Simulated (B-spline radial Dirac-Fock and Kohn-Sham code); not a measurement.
Electron momentum distribution of Cf⁴⁶⁺: Compton profiles

System: californium as Cf⁴⁶⁺, 1s2 2s2 2p6 3s2 3p6 3d10 4s2 4p6 4d10 4f6.

Method: the impulse approximation on relativistic Hartree-Fock (Dirac-Fock) wave functions, averaged over the configuration. Computed with a B-spline atomic structure program. pz is in atomic units of momentum; subshell profiles are per electron, for a selection of subshells; open shells are spread over both j values by their weights.

| pz | J total | J 3d5/2 | J 4d5/2 | J 4f5/2 | J 4f7/2 |
| --- | --- | --- | --- | --- | --- |
| 0 | 1.975 | 0.0231 | 0.0500 | 0.0370 | 0.0375 |
| 0.6 | 1.971 | 0.0231 | 0.0500 | 0.0370 | 0.0375 |
| 0.8 | 1.968 | 0.0231 | 0.0500 | 0.0370 | 0.0375 |
| 1 | 1.963 | 0.0231 | 0.0500 | 0.0370 | 0.0375 |
| 1.2 | 1.958 | 0.0231 | 0.0500 | 0.0370 | 0.0375 |
| 1.4 | 1.952 | 0.0231 | 0.0500 | 0.0370 | 0.0375 |
| 1.6 | 1.944 | 0.0231 | 0.0500 | 0.0370 | 0.0375 |
| 1.8 | 1.936 | 0.0231 | 0.0500 | 0.0370 | 0.0375 |
| 2 | 1.927 | 0.0231 | 0.0500 | 0.0370 | 0.0375 |
| 2.5 | 1.898 | 0.0231 | 0.0499 | 0.0370 | 0.0375 |
| 3 | 1.863 | 0.0231 | 0.0497 | 0.0370 | 0.0375 |
| 4 | 1.771 | 0.0231 | 0.0488 | 0.0370 | 0.0374 |
| 5 | 1.652 | 0.0230 | 0.0465 | 0.0367 | 0.0371 |
| 7 | 1.360 | 0.0228 | 0.0369 | 0.0349 | 0.0352 |
| 10 | 0.9351 | 0.0219 | 0.0175 | 0.0273 | 0.0273 |
| 15 | 0.5206 | 0.0176 | 0.00338 | 0.0118 | 0.0115 |
| 20 | 0.3213 | 0.0117 | 0.00260 | 0.00387 | 0.00368 |
| 30 | 0.1383 | 0.00362 | 0.00137 | 0.000384 | 0.000348 |
| 40 | 0.06808 | 0.000974 | 0.000408 | 4.68e-05 | 4.05e-05 |
| 60 | 0.02271 | 8.27e-05 | 3.49e-05 | 1.48e-06 | 1.16e-06 |
| 100 | 0.005597 | 1.78e-06 | < 1e-6 | < 1e-6 | < 1e-6 |

J(0) = 1.975. The 4d5/2 subshell gives the largest part, 15 %.

Mean momentum ⟨p⟩ by subshell (a.u.): 1s1/2 127, 2s1/2 44.9, 2p1/2 57.8, 2p3/2 44.6, 3s1/2 22.1, 3p1/2 26.2, 3p3/2 22.3, 3d3/2 26.7, 3d5/2 25.6, 4s1/2 12.5, 4p1/2 14.1, 4p3/2 12.6, 4d3/2 14.3, 4d5/2 13.9, 4f5/2 15.5, 4f7/2 15.3.
